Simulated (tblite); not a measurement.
Species: C₈H₁₆P (charge +1).
SMILES with atom numbers: `[CH3:1][CH2:2][P@H+:3]([CH3:4])[C:5]1=[CH:6][CH2:7][CH2:8][CH2:9]1` (hydrogens: H10, H11, H12 on C1; H13, H14 on C2; H15 on P3; H16, H17, H18 on C4; H19 on C6; H20, H21 on C7; H22, H23 on C8; H24, H25 on C9)

Cartesian coordinates in Å at the GFN2-xTB level; atoms count from 1:
```xyz
25
C8H16P angstrom
C     -2.4545    1.2381   -0.2299
C     -2.2924   -0.0547    0.5653
P     -0.9328   -1.0589   -0.1090
C     -0.7733   -2.5978    0.8274
C      0.5958   -0.1496   -0.1676
C      1.2615    0.1759   -1.2783
C      2.5039    0.9325   -0.9679
C      2.3649    1.2851    0.5247
C      1.2973    0.3253    1.0811
H     -3.2736    1.8238    0.1787
H     -1.5495    1.8407   -0.1845
H     -2.6761    1.0282   -1.2747
H     -3.2064   -0.6552    0.5324
H     -2.0675    0.1549    1.6163
H     -1.2591   -1.3798   -1.4105
H     -0.5342   -2.3651    1.8661
H     -1.7100   -3.1537    0.7933
H      0.0260   -3.2062    0.4042
H      0.9753   -0.0753   -2.2863
H      3.3713    0.2952   -1.1584
H      2.6117    1.8144   -1.5989
H      2.0241    2.3148    0.6259
H      3.3082    1.1911    1.0554
H      1.7550   -0.5203    1.6013
H      0.6235    0.8209    1.7816
```

Method: GFN2-xTB as coded in tblite; computed harmonic values from a numerical Hessian at the method's own geometry, unscaled. Errors from tens to a few hundred cm⁻¹ against measured bands are possible. Modes of hydrogen on phosphorus can be 10 to 20 % off. One conformer, not necessarily the lowest.

Harmonic wavenumbers (cm⁻¹): 33.4, 56.9, 92.0, 116.7, 130.0, 157.8, 159.9, 202.8, 240.6, 299.9, 320.7, 411.1, 434.4, 637.8, 695.3, 704.2, 756.9, 784.1, 792.6, 808.0, 824.1, 845.0, 884.3, 900.4, 926.7, 967.4, 996.8, 1004.2, 1005.0, 1034.1, 1062.1, 1085.6, 1101.6, 1110.2, 1174.6, 1186.5, 1192.6, 1209.3, 1235.4, 1274.4, 1285.5, 1313.9, 1318.5, 1390.3, 1394.6, 1401.6, 1419.6, 1440.2, 1461.8, 1477.8, 1480.2, 1486.5, 1633.8, 2407.8, 2933.4, 2945.6, 2951.4, 2958.1, 2985.3, 2988.8, 2998.4, 3002.8, 3005.4, 3014.7, 3033.9, 3038.3, 3046.2, 3060.4, 3106.3.

A = 1988, B = 904.0, C = 773.3 MHz; mass 143.099 u (most abundant isotopes); point group C1, symmetry number 1.

Problem. What is the zero-point energy?

Solution. Half the sum of the wavenumbers: 47418 cm⁻¹ = 135.58 kcal/mol.

Problem. Give the ideal-gas entropy at 500 K and 1 bar in the rigid-rotor, harmonic-oscillator model (classical rotation).

Solution. Translation 43.38, rotation 31.37, vibration 62.56: S = 137.3 cal/(mol K).

Problem. And Cp and H(500 K) − H(0)?

Solution. Cp = 70.09 cal/(mol K), of which vibrations give 62.14 (their classical limit is 69 R = 137.1); H(500 K) − H(0) = 19.72 kcal/mol without the zero-point energy, 15.74 from vibrations.

Problem. Which modes carry the vibrational entropy at 500 K?

Solution. 33.4 cm⁻¹: 6.64; 56.9 cm⁻¹: 5.59; 92.0 cm⁻¹: 4.63; 116.7 cm⁻¹: 4.16; 130.0 cm⁻¹: 3.95; 157.8 cm⁻¹: 3.57 cal/(mol K); the other 63 give 34.01 together.

Problem. What must be added to the electronic energy to get the Gibbs energy at 500 K and 1 bar?

Solution. ZPE + [H(500 K) − H(0)] − T·S = 135.58 + 19.72 − 68.65 = 86.65 kcal/mol.

Problem. Blend soft modes into free rotors: weight 1/[1 + (100 cm⁻¹/ν̃)⁴] for the oscillator and the rest for a rotor with moment μB/(μ + B), μ = h/(8π²ν), B = 10⁻⁴⁴ kg m². What vibrational entropy results?

Solution. 57.46 cal/(mol K) in place of 62.56, which changes −T·S at 500 K by +2.55 kcal/mol.

Problem. How do the functions run with temperature in this model?

Solution. 
```tsv
T (K)	S (cal/(mol K))	Cp (cal/(mol K))	H − H(0) (kcal/mol)	G − H(0) (kcal/mol)	ln q(vib)
150	84.2	27.4	2.75	-9.87	4.33
250	100.6	38.5	6.01	-19.14	7.67
298.15	107.9	44.8	8.02	-24.16	9.22
400	123.0	58.4	13.28	-35.92	12.46
600	151.0	79.9	27.23	-63.36	18.79
900	187.7	100.9	54.60	-114.32	27.95
```

q(vib) and H(0) count from the zero-point level.

Hindered rotation and anharmonicity are outside this model. Other conformers, if any are populated, would add a mixing term that is left out. The structure is chiral; the term R ln 2 for an equal mix with its mirror image is left out.
